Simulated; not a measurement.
CH9NSi2Zn (`[CH3][Zn][N]([SiH3])[SiH3]`). Charge 0, multiplicity 1. The geometry is a stationary point of PBE0-D4/def2-TZVP. It is one conformer, not always the lowest.

```xyz
14

C    -0.718    1.996    2.176
Zn   -0.263    0.735    0.798
N     0.173   -0.479   -0.524
Si   -0.410   -2.087   -0.365
Si    1.136    0.070   -1.836
H    -1.289    1.506    2.967
H    -1.323    2.809    1.769
H     0.183    2.425    2.618
H     0.692   -3.089   -0.294
H    -1.298   -2.488   -1.494
H    -1.201   -2.183    0.898
H     1.465    1.510   -1.613
H     0.435   -0.043   -3.147
H     2.418   -0.682   -1.955
```

Task: What is the dipole moment at PBE/def2-TZVPP? (Estimate.)

Result: Computed: 1.83 D, with components (-0.43, 1.20, 1.31) D in this frame, pointing from negative to positive charge.

Task: And with r2SCAN, B3LYP, ωB97M-V? (An estimate is asked.)

Result: the program gave: r2SCAN 1.83 D, B3LYP 1.77 D, ωB97M-V 1.71 D.

Task: Give the Mulliken charges with PBE, r2SCAN, ωB97M-V in def2-TZVPP. (Best estimate.)

Result: the program gave:
```tsv
atom	PBE	r2SCAN	ωB97M-V
C1	-0.43	-0.37	-0.52
Zn2	0.23	0.35	0.39
N3	-0.20	-0.41	-0.40
Si4	0.24	0.36	0.22
Si5	0.24	0.35	0.22
H6	0.11	0.08	0.12
H7	0.11	0.08	0.12
H8	0.11	0.08	0.12
H9	-0.07	-0.09	-0.04
H10	-0.07	-0.09	-0.04
H11	-0.07	-0.09	-0.05
H12	-0.07	-0.09	-0.05
H13	-0.07	-0.09	-0.04
H14	-0.07	-0.09	-0.04
```

B3LYP here is the variant with VWN-RPA as its local correlation; programs differ in this.

Wall-clock times of runs on this molecule (14 atoms): B97M-V/def2-TZVPP single point, 3.5 s; PBE0-D4/def2-TZVPP single point, 5.5 s; wB97M-V/def2-TZVPP single point, 7.5 s; PBE0-D4/def2-TZVP relaxation, 19 s; PBE0-D4/def2-TZVP vibrational analysis, 2.1 min. They ran on one NVIDIA H100 GPU, with 2 threads of AMD EPYC 7R13. The hosts and some GPUs were shared with other jobs. The program was a development build.
